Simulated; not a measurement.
All-electron atom: Sg IV in [Rn] 5f14 6d3.

All-electron calculation, scalar-relativistic Kohn-Sham, PBE, spin-polarised, spherical densities, finite nucleus; open shells are filled with parallel spins first (spin-orbit coupling, left out, can overturn this in heavy ions); Fermi nuclear charge, rms radius 5.97 fm (estimated from 0.836 A^(1/3) + 0.57 fm). Program: a radial shooting solver on a logarithmic mesh with Libxc functionals.

Energy parts (hartree):
part                        energy
total                  -40452.5731
kinetic                 51247.0509
electron-nucleus      -105654.0073
Hartree                 14567.8163
exchange-correlation     -613.4329

Orbitals (lengths in bohr, moments of r in powers of bohr):
\begin{tabular}{lrrr}
orbital & occ. & eigenvalue (hartree) & <r^2> \\ \hline
1s up & 1 & -6090.417 & 0.0001702 \\
1s down & 1 & -6090.417 & 0.0001702 \\
2s up & 1 & -1208.051 & 0.002493 \\
2s down & 1 & -1208.048 & 0.002493 \\
2p up & 3 & -941.8997 & 0.002455 \\
2p down & 3 & -941.8973 & 0.002455 \\
3s up & 1 & -319.2121 & 0.01609 \\
3s down & 1 & -319.2114 & 0.01609 \\
3p up & 3 & -247.5414 & 0.01853 \\
3p down & 3 & -247.5407 & 0.01853 \\
3d up & 5 & -198.7316 & 0.01569 \\
3d down & 5 & -198.7299 & 0.01569 \\
4s up & 1 & -88.79626 & 0.07227 \\
4s down & 1 & -88.79422 & 0.07227 \\
4p up & 3 & -65.53997 & 0.08872 \\
4p down & 3 & -65.53814 & 0.08871 \\
4d up & 5 & -46.93813 & 0.09568 \\
4d down & 5 & -46.93590 & 0.09568 \\
4f up & 7 & -28.87733 & 0.08818 \\
4f down & 7 & -28.87527 & 0.08818 \\
5s up & 1 & -22.29860 & 0.2861 \\
5s down & 1 & -22.29347 & 0.2862 \\
5p up & 3 & -14.70098 & 0.3767 \\
5p down & 3 & -14.69678 & 0.3767 \\
5d up & 5 & -8.13106 & 0.4965 \\
5d down & 5 & -8.12708 & 0.4960 \\
5f up & 7 & -2.12337 & 0.8829 \\
5f down & 7 & -2.10931 & 0.8673 \\
6s up & 1 & -4.36421 & 1.306 \\
6s down & 1 & -4.33564 & 1.291 \\
6p up & 3 & -2.52207 & 2.079 \\
6p down & 3 & -2.46396 & 2.045 \\
6d up & 3 & -1.10385 & 4.419 \\
6d down & 0 & -1.02082 & 4.437 \\
\end{tabular}

The highest occupied level is 6d up at -30.037 eV. Summed over all electrons, <r^2> = 51.46 bohr^2, which gives a Langevin (diamagnetic) susceptibility term of -40.8 x 10^-6 cm^3/mol. For comparison, the ionisation energy in NIST's Atomic Spectra Database is 35.5 eV (semi-empirical). In exact Kohn-Sham theory the highest level is minus the ionisation energy, but local and semilocal functionals leave it too shallow, through self-interaction and a potential that decays too fast; potentials with the right tail come closer. The electron density at the nucleus is 2.341e+07 e/bohr^3 (large components only). Spin moment in Bohr magnetons: 3. The spin density at the nucleus is -98.66 e/bohr^3 (1s -0.28, 2s -4.82, 3s 1.80, 4s 2.74, 5s 1.22, 6s -99.31). The density falls to 0.001 e/bohr^3 at r = 3.63 bohr.

The calculation behind this took 0.31 s of wall time on one thread (processor not recorded).
